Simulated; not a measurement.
`FC1(S)OB1Cl` → B• + C• + Cl• + F• + H• + O• + S•  (atomization)

Computed with an electronic-structure code on PBE0-D4/def2-TZVP structures; ΔE is electronic, products minus reactants. CCSD(T)/CBS adds triple-zeta CCSD(T) − MP2 to the extrapolated MP2 energy (def2 sets, frozen cores). This one scheme is used for every species, atoms too. DFT in def2-TZVPP. Open shells (•) are unrestricted, without spin–orbit coupling. Spin–orbit coupling would lower the free atoms: a little for B, C, Cl, F, O, S. Each species was taken in one conformer, which may not be the lowest.

`FC1(S)OB1Cl`:

Cartesian coordinates in Å:
```
F -0.551 -0.893 1.381
C -0.095 -0.375 0.223
S -0.801 -1.152 -1.214
O 1.371 -0.369 0.182
B 0.797 0.839 0.232
Cl 1.262 2.479 0.286
H -1.984 -0.529 -1.089
```

```json
{"level": "BLYP-D4", "ΔE (kJ/mol)": "2723.8"}
{"level": "r2SCAN-D4", "ΔE (kJ/mol)": "2753.8"}
{"level": "r2SCANh-D4", "ΔE (kJ/mol)": "2714.1"}
{"level": "BHLYP-D4", "ΔE (kJ/mol)": "2534.8"}
{"level": "BLYP", "ΔE (kJ/mol)": "2683.2"}
{"level": "CAM-B3LYP", "ΔE (kJ/mol)": "2689.8"}
{"level": "CCSD/def2-TZVPP", "ΔE (kJ/mol)": "2523.8"}
{"level": "MP2/CBS(def2)", "ΔE (kJ/mol)": "2835.6"}
```

Q: What does CCSD(T)/CBS give? (Estimate.)

A: The calculation gave: +2690.6 kJ/mol. The listed levels differ from it by 33.2, 63.2, 23.5, -155.8, -7.4, -0.8, -166.8, 145.0 kJ/mol.

Q: What do rigid-rotor, harmonic-oscillator terms from PBE0-D4/def2-TZVP frequencies (298.15 K, 1 bar) make of the CCSD(T)/CBS value? (Best estimate.)

A: Computed: ΔZPE = -70.6 kJ/mol, ΔH = +2644.1 kJ/mol, ΔS = 744 J/(mol·K), ΔG = +2422.4 kJ/mol. Open shells count their whole term as degenerate.

Largest T1 diagnostic among the species: 0.014.

Leaving LDA and LC-ωPBE aside and taking each functional with its dispersion term where it has one, the values, not all of them listed here, spread over 327.7 kJ/mol, from BHLYP-D4 to PBE-D4. LDA lies +460.0 kJ/mol from PBE without D4, its usual overbinding. From BLYP to BHLYP (50 % exact exchange), in def2-TZVPP and without D4, ΔE moves by −171.0 kJ/mol: exact exchange takes away binding that semilocal exchange gives to molecules.

For atomizations the MP2-based limit and the directly extrapolated one differ by several kJ/mol either way, and by 10 to 25 for some Ge, Se and Sn compounds, so smaller differences from it don't rank the levels.

Wall times of runs on species here (7 atoms): BLYP-D4/def2-TZVPP single point, 11 s; PBE0-D4/def2-TZVPP single point, 14 s; r2SCAN-D4/def2-TZVPP single point, 18 s; BHLYP-D4/def2-TZVPP single point, 18 s; PBE0-D4/def2-TZVP relaxation, 2.8 min; PBE0-D4/def2-TZVP vibrational analysis, 6.5 min. They ran on 4 threads (processor not recorded). The program was a development build.
